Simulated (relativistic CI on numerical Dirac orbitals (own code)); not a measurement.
**Fr⁺: computed level list**

Method of calculation: Dirac-Coulomb-Breit CI, separate exchange-only KLI orbitals for each configuration, model QED (radiative potential, 1s self-energy scaled to tabulated hydrogen-like ionisation energies), valence Slater integrals scaled by 0.85, P86 correlation energy added to each configuration (own radial code, finite nucleus).

Configurations in the expansion (outside the closed core [Xe] 4f14 5d10): 6s2 6p6, 6s2 6p5 6d, 6s2 6p5 7s, 6s2 6p5 7p, 6s2 6p5 8s, 6s2 6p5 7d, 6s2 6p5 5f, 6s2 6p5 8p, 6s2 6p5 9s, 6s2 6p5 6f, 6s2 6p5 8d, 6s2 6p5 9p, 6s2 6p5 5g, 6s2 6p5 7f, 6s 6p6 6d. Double excitations out of closed p, d and f shells are left out; levels of such configurations are missing from the list, as are those of other unlisted configurations, and high levels can miss mixing partners.

| No. | Configuration | Term | J | E (cm⁻¹) | % | jj configuration (%) |
| --- | --- | --- | --- | --- | --- | --- |
| 1 | 6s2 6p6 | 1S | 0 | 0.0 | 100 | closed (100) |
| 2 | 6s2 6p5 7s | 3P° | 2 | 89713.5 | 94 | 6p3/2^3 7s (94) |
| 3 | 6s2 6p5 7s | 1P° | 1 | 91800.6 | 55 | 6p3/2^3 7s (89) |
| 4 | 6s2 6p5 6d | 3P° | 0 | 96755.8 | 99 | 6p3/2^3 6d3/2 (99) |
| 5 | 6s2 6p5 6d | 3P° | 1 | 99443.0 | 77 | 6p3/2^3 6d3/2 (73) |
| 6 | 6s2 6p5 6d | 3F° | 4 | 101144.9 | 100 | 6p3/2^3 6d5/2 (100) |
| 7 | 6s2 6p5 6d | 3P° | 2 | 102469.6 | 55 | 6p3/2^3 6d5/2 (73) |
| 8 | 6s2 6p5 6d | 3F° | 3 | 102917.7 | 61 | 6p3/2^3 6d3/2 (98) |
| 9 | 6s2 6p5 6d | 1D° | 2 | 105037.7 | 47 | 6p3/2^3 6d3/2 (78) |
| 10 | 6s2 6p5 6d | 3D° | 3 | 106474.3 | 63 | 6p3/2^3 6d5/2 (98) |
| 11 | 6s2 6p5 7p | 3S | 1 | 109651.3 | 57 | 6p3/2^3 7p1/2 (86) |
| 12 | 6s2 6p5 7p | 3D | 2 | 110592.0 | 51 | 6p3/2^3 7p1/2 (99) |
| 13 | 6s2 6p5 7p | 3D | 3 | 113681.2 | 100 | 6p3/2^3 7p3/2 (100) |
| 14 | 6s2 6p5 7p | 1P | 1 | 114223.4 | 64 | 6p3/2^3 7p3/2 (86) |
| 15 | 6s2 6p5 6d | 3D° | 1 | 114688.9 | 44 | 6p3/2^3 6d5/2 (67) |
| 16 | 6s2 6p5 7p | 3P | 2 | 115279.3 | 71 | 6p3/2^3 7p3/2 (99) |
| 17 | 6s2 6p5 7p | 1S | 0 | 117526.3 | 62 | 6p3/2^3 7p3/2 (98) |
| 18 | 6s2 6p5 8s | 3P° | 2 | 130358.1 | 96 | 6p3/2^3 8s (96) |
| 19 | 6s2 6p5 8s | 1P° | 1 | 130781.8 | 49 | 6p3/2^3 8s (74) |
| 20 | 6s2 6p5 7s | 3P° | 0 | 131432.4 | 97 | 6p1/2 6p3/2^4 7s (97) |
| 21 | 6s2 6p5 7s | 3P° | 1 | 132436.5 | 47 | 6p1/2 6p3/2^4 7s (75) |
| 22 | 6s2 6p5 7d | 3P° | 0 | 134432.3 | 97 | 6p3/2^3 7d3/2 (97) |
| 23 | 6s2 6p5 7d | 3P° | 1 | 134683.7 | 79 | 6p3/2^3 7d3/2 (68) |
| 24 | 6s2 6p5 7d | 3P° | 2 | 135340.6 | 47 | 6p3/2^3 7d5/2 (62) |
| 25 | 6s2 6p5 7d | 3F° | 3 | 135360.2 | 55 | 6p3/2^3 7d3/2 (98) |
| 26 | 6s2 6p5 7d | 3F° | 4 | 135379.2 | 100 | 6p3/2^3 7d5/2 (100) |
| 27 | 6s2 6p5 7d | 1D° | 2 | 135962.9 | 54 | 6p3/2^3 7d3/2 (66) |
| 28 | 6s2 6p5 7d | 3D° | 3 | 136663.5 | 67 | 6p3/2^3 7d5/2 (99) |
| 29 | 6s2 6p5 5f | 3D | 1 | 137175.5 | 95 | 6p3/2^3 5f5/2 (95) |
| 30 | 6s2 6p5 5f | 3D | 2 | 137598.7 | 60 | 6p3/2^3 5f7/2 (44) |
| 31 | 6s2 6p5 8p | 3S | 1 | 137600.2 | 54 | 6p3/2^3 8p1/2 (82) |
| 32 | 6s2 6p5 5f | 3G | 5 | 137976.7 | 100 | 6p3/2^3 5f7/2 (100) |
| 33 | 6s2 6p5 7d | 1P° | 1 | 138062.2 | 46 | 6p3/2^3 7d5/2 (50) |
| 34 | 6s2 6p5 8p | 3D | 2 | 138069.5 | 38 | 6p3/2^3 8p1/2 (76) |
| 35 | 6s2 6p5 5f | 3D | 3 | 138421.0 | 46 | 6p3/2^3 5f7/2 (92) |
| 36 | 6s2 6p5 5f | 3G | 4 | 138431.5 | 51 | 6p3/2^3 5f5/2 (99) |
| 37 | 6s2 6p5 5f | 3F | 4 | 139039.9 | 71 | 6p3/2^3 5f7/2 (98) |
| 38 | 6s2 6p5 5f | 1D | 2 | 139053.2 | 48 | 6p3/2^3 5f5/2 (56) |
| 39 | 6s2 6p5 5f | 1F | 3 | 139062.6 | 38 | 6p3/2^3 5f5/2 (92) |
| 40 | 6s2 6p5 8p | 3D | 3 | 139116.8 | 97 | 6p3/2^3 8p3/2 (97) |
| 41 | 6s2 6p5 8p | 1P | 1 | 139299.6 | 65 | 6p3/2^3 8p3/2 (85) |
| 42 | 6s2 6p5 8p | 3P | 2 | 139754.3 | 70 | 6p3/2^3 8p3/2 (97) |
| 43 | 6s2 6p5 8p | 1S | 0 | 140789.0 | 63 | 6p3/2^3 8p3/2 (96) |
| 44 | 6s2 6p5 6d | 3F° | 2 | 142357.8 | 68 | 6p1/2 6p3/2^4 6d3/2 (95) |
| 45 | 6s2 6p5 6d | 3D° | 2 | 143414.1 | 35 | 6p1/2 6p3/2^4 6d5/2 (86) |

Energies count from the lowest computed level; ° marks odd parity. Filled j subshells are mostly left out of the jj labels.

The mean weight of the leading LS term, summed over parents, in these 45 levels is 67 %, and that of the leading jj configuration (from the same eigenvectors) 87 %, so jj coupling describes them better and the LS labels are nominal.

For a near-neutral ion this model can misplace configurations by up to about 10,000 cm⁻¹ (more where the count of f electrons changes) and terms by 10 to 25 % of their spread. Rates follow the energies as ν³ (E1, M1) or ν⁵ (E2), so they and the lifetimes can be off by large factors. The fine structure of a lone outer electron comes out too small, for d and f at times inverted, and misplaced configurations move strength between like terms.

LS names give the leading component of a level, which can be under half, so a name can repeat, a term be missing and a line seem to break the LS rules.

The run behind this took 2.2 s on one thread of Arm Neoverse V2. The host was shared with other jobs.
